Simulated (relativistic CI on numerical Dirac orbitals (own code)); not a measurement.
Magnetism of Fm²⁺, 5f12, in a crystal field

Calculated by Dirac-Coulomb-Breit CI, orbitals from a KLI potential per configuration, model QED, one configuration in a parametric crystal field, unscaled Slater integrals (own radial code). With so little scaling, terms lie 10 to 35 % too far apart, which can change the order of excited levels.

Field parameters in Wybourne normalisation; cubic f-shell fields have B⁴₄ = √(5/14) B⁴₀ and B⁶₄ = −√(7/2) B⁶₀. The field is a parameter set, without covalency.

S is read from ⟨S²⟩ = S(S + 1).

Powder χT (cm³ K mol⁻¹) by Van Vleck's formula, with temperature-independent terms:

| Field | 2 K | 5 K | 10 K | 20 K | 50 K | 100 K | 200 K | 300 K |
| --- | --- | --- | --- | --- | --- | --- | --- | --- |
| D3d, B20 = -1250, B40 = 2230, B43 = -1930, B60 = -230, B63 = 910, B66 = 1120 cm⁻¹ | 3.06 | 3.21 | 3.45 | 3.9 | 4.87 | 5.75 | 6.32 | 6.55 |
| D3d, B20 = 2410, B40 = -1040, B43 = -1630, B60 = 140, B63 = -520, B66 = 970 cm⁻¹ | 0.224 | 0.559 | 1.12 | 2.23 | 4.53 | 5.74 | 6.39 | 6.62 |
| D3h, B20 = 500, B40 = 150, B60 = -570, B66 = 140 cm⁻¹ | 0.574 | 1.44 | 2.82 | 4.68 | 6.24 | 6.79 | 7.01 | 7.06 |
| D3h, B20 = 210, B40 = -870, B60 = -170, B66 = -210 cm⁻¹ | 0.608 | 1.52 | 2.96 | 4.79 | 6.23 | 6.77 | 7.01 | 7.06 |
| D4h, B20 = -220, B40 = 390, B44 = -2070, B60 = 0, B64 = -770 cm⁻¹ | 0.83 | 2.06 | 3.74 | 5.12 | 5.81 | 6.18 | 6.59 | 6.79 |
| Oh, B40 = -1520, B60 = 270 cm⁻¹ | 0.446 | 1.11 | 2.22 | 4.08 | 5.87 | 6.37 | 6.74 | 6.9 |

**Question.** For D4h, B20 = -220, B40 = 390, B44 = -2070, B60 = 0, B64 = -770 cm⁻¹: what effective moment follows at 300 K?

**Answer.** μ_eff = √(8χT) = 7.37 μB. The LS value g√(J(J + 1)) of the free ion's 3H_6 level is 7.56 μB.
